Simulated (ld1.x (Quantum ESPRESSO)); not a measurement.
Pseudopotential generation for Ra (Z = 88): RRKJ, LDA (PZ), scalar-relativistic.

ld1.x (Quantum ESPRESSO) 7.5 was run on this input:

```
&input
   title='Ra', zed=88., rel=1, dft='PZ', iswitch=3,
   config='[Rn] 6d0 7s1 7p0',
   nld=3, rlderiv=3.30, eminld=-4.0, emaxld=5.0, deld=0.02
 /
 &inputp
   pseudotype=2, tm=.false., rho0=0.02, lloc=2,
   nlcc=.false.,
   file_pseudopw='Ra.UPF', file_wfcaegen='ae.wfc', file_wfcncgen='nc.wfc', file_beta='beta', file_chi='chi'
 /
3
7S  1  0   1.00   0.00  3.00  3.00  0.0
6P  2  1   6.00   0.00  3.05  3.05  0.0
6D  3  2   0.00   0.00  2.80  2.80  0.0
 &test
   configts(1)='6p6 6d0 7s1 7p0'
 /
```

Command:

```bash
ld1.x < Ra.in > Ra.out
```

Output (shortened: banner, matrices, multipoles, cross overlaps and the repeated all-electron block are left out):

```
[... start of the log left out ...]
     s(1S/1S) =  1.000000  <r> =   0.0146  <r2> =    0.0003  r(max) =   0.0087
     s(2S/2S) =  1.000000  <r> =   0.0612  <r2> =    0.0045  r(max) =   0.0516
     s(2P/2P) =  1.000000  <r> =   0.0564  <r2> =    0.0039  r(max) =   0.0438
     s(3S/3S) =  1.000000  <r> =   0.1579  <r2> =    0.0285  r(max) =   0.1455
     s(3P/3P) =  1.000000  <r> =   0.1612  <r2> =    0.0301  r(max) =   0.1474
     s(4S/4S) =  1.000000  <r> =   0.3440  <r2> =    0.1335  r(max) =   0.3239
     s(4P/4P) =  1.000000  <r> =   0.3690  <r2> =    0.1546  r(max) =   0.3448
     s(3D/3D) =  1.000000  <r> =   0.1463  <r2> =    0.0250  r(max) =   0.1207
     s(5S/5S) =  1.000000  <r> =   0.7309  <r2> =    0.5974  r(max) =   0.6857
     s(5P/5P) =  1.000000  <r> =   0.8254  <r2> =    0.7652  r(max) =   0.7673
     s(4D/4D) =  1.000000  <r> =   0.3845  <r2> =    0.1702  r(max) =   0.3491
     s(6S/6S) =  1.000000  <r> =   1.6689  <r2> =    3.1156  r(max) =   1.5071
     s(5D/5D) =  1.000000  <r> =   0.9961  <r2> =    1.1306  r(max) =   0.8804
     s(4F/4F) =  1.000000  <r> =   0.3877  <r2> =    0.1772  r(max) =   0.3081
     s(6P/6P) =  1.000000  <r> =   2.0829  <r2> =    4.8922  r(max) =   1.8179
     s(6D/6D) =  1.000000  <r> =   3.5525  <r2> =   14.6368  r(max) =   2.8510
     s(7S/7S) =  1.000000  <r> =   4.2457  <r2> =   20.1322  r(max) =   3.8006
     s(7P/7P) =  1.000000  <r> =   5.5678  <r2> =   34.6203  r(max) =   5.0036

     ------------------------ End of All-electron run ------------------------

     --------------------- Generating NC pseudopotential ---------------------

      Generating local pot.: lloc=2, matching radius rcloc =   2.8000
     Message from routine compute phi:
     negative determinant

      ld=   0.536934 f2ae -0.420248 faenor  0.154594
           0        1288        1287   99.252110668426212

 %%%%%%%%%%%%%%%%%%%%%%%%%%%%%%%%%%%%%%%%%%%%%%%%%%%%%%%%%%%%%%%%%%%%%%%%%%%%%%
     Error in routine compute_chi (1):
     n is too large
 %%%%%%%%%%%%%%%%%%%%%%%%%%%%%%%%%%%%%%%%%%%%%%%%%%%%%%%%%%%%%%%%%%%%%%%%%%%%%%

     stopping ...
```

The run stopped because the Bessel-function wave could not be built (negative determinant in compute_phi), and the routine for χ then failed on it.

The run took about 0.17 s on one core of a shared server CPU.
